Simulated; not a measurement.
```yaml
crystal:
  periodic: [false, false, false]
  atoms:
    - {symbol: C, position_ang: [-0.319926, -2.534277, -0.759826]}
    - {symbol: S, position_ang: [0.212801, -0.881912, -1.228062]}
    - {symbol: C, position_ang: [-1.200586, 0.132414, -0.843579]}
    - {symbol: C, position_ang: [-1.530215, 0.467665, 0.470241]}
    - {symbol: C, position_ang: [-2.661276, 1.247353, 0.687745]}
    - {symbol: C, position_ang: [-3.437473, 1.677629, -0.390736]}
    - {symbol: C, position_ang: [-3.086348, 1.340427, -1.696564]}
    - {symbol: C, position_ang: [-1.953789, 0.564825, -1.935903]}
    - {symbol: C, position_ang: [1.459792, -0.435312, -0.042621]}
    - {symbol: C, position_ang: [2.287722, 0.621034, -0.430830]}
    - {symbol: C, position_ang: [3.280340, 1.049705, 0.444760]}
    - {symbol: C, position_ang: [3.446447, 0.416964, 1.676796]}
    - {symbol: C, position_ang: [2.621325, -0.646476, 2.042030]}
    - {symbol: C, position_ang: [1.614509, -1.082951, 1.183881]}
    - {symbol: H, position_ang: [-0.739820, -2.537607, 0.253457]}
    - {symbol: H, position_ang: [0.547594, -3.202747, -0.847611]}
    - {symbol: H, position_ang: [-1.089071, -2.819020, -1.490022]}
    - {symbol: H, position_ang: [-0.909677, 0.145409, 1.309338]}
    - {symbol: H, position_ang: [-2.936043, 1.525835, 1.707189]}
    - {symbol: H, position_ang: [-4.321640, 2.292586, -0.209149]}
    - {symbol: H, position_ang: [-3.690483, 1.687469, -2.537252]}
    - {symbol: H, position_ang: [-1.662659, 0.305714, -2.956887]}
    - {symbol: H, position_ang: [2.161710, 1.103252, -1.403361]}
    - {symbol: H, position_ang: [3.933687, 1.875505, 0.156266]}
    - {symbol: H, position_ang: [4.232887, 0.751140, 2.356927]}
    - {symbol: H, position_ang: [2.760663, -1.145951, 3.002898]}
    - {symbol: H, position_ang: [0.979539, -1.918664, 1.480865]}
basis:
  gaussian: {orbitals: def2-TZVP}
total_charge: 1
magnetization: {spin_polarized: true, initial_magnetization: 2}
hamiltonian: {xc: pbe0, dispersion: d4}
scf: {omitted_lower_state_checks: [starts]}
output: {orbitals: {seedname: orbitals}}
```

```sh
$ dft run in.yaml --threads 4 --pin off --events-out ev --progress --plain --max-ram 6963MiB
```

(1) Does this run fit into the memory that it is given?

Results:

(1) No. It has 518 basis functions, and the program plans for 8 GiB where 7 GiB are given.

Timing: the PBE0-D4/def2-TZVP single point behind this (27 atoms in its input) lasted 26 s of wall time on 4 threads of Intel Xeon at 2.5 GHz. The host was shared, and the program was a development build.
